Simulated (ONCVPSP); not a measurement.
**Configuration tests for uranium (ONCV)**

U, optimised norm-conserving Vanderbilt (ONCV), made with ONCVPSP 4.0.1 (PBE, scalar-relativistic). Core [Xe] 4f14 5d10, reference 5f3 6s2 6p6 6d1 7s1.75 7p0.25. Waves: 6s+7s: rc 2.70 bohr, ncon 4, nbas 8, qcut 4.3 1/bohr, 3 projectors, debl 3.4 Ha; 6p+7p: rc 3.40 bohr, ncon 4, nbas 9, qcut 4 1/bohr, 2 projectors; 6d: rc 3.10 bohr, ncon 5, nbas 9, qcut 3.2 1/bohr, 2 projectors, debl 1.45 Ha; 5f: rc 1.60 bohr, ncon 3, nbas 7, qcut 10.5 1/bohr, 2 projectors, debl 2.3 Ha. Local part: polynomial inside 1.40 bohr (lpopt 5, dvloc0 0 Ha). Core correction: none.

Energies are relative to the spin-unpolarised reference configuration 5f3 6s2 6p6 6d1 7s1.75 7p0.25; without spin polarisation the order of configurations can differ from experiment.

```csv
valence configuration,charge,ΔE all-electron (eV),error AE − PS (meV)
5f3 6s2 6p6 6d1 7s2 7p0,0,-0.777,+0.4
5f3 6s2 6p6 6d1 7s1 7p0,+1,5.930,-3.5
5f3 6s2 6p6 6d1 7s0 7p1,+1,9.928,-4.7
```

Task: What are ΔE and the potential's error for 5f3 6s2 6p6 6d1 7s0 7p0?

Result: ΔE = 17.978 eV all-electron; the error (AE − PS) is -9.3 meV.

Note: no bound ghost flagged; GHOST(+) flagged for p at 21.2 eV, s at 28.3 eV, d at 103.5 eV.

Timing: the ONCVPSP run behind this took 6.3 s of wall time on one thread (processor not recorded).
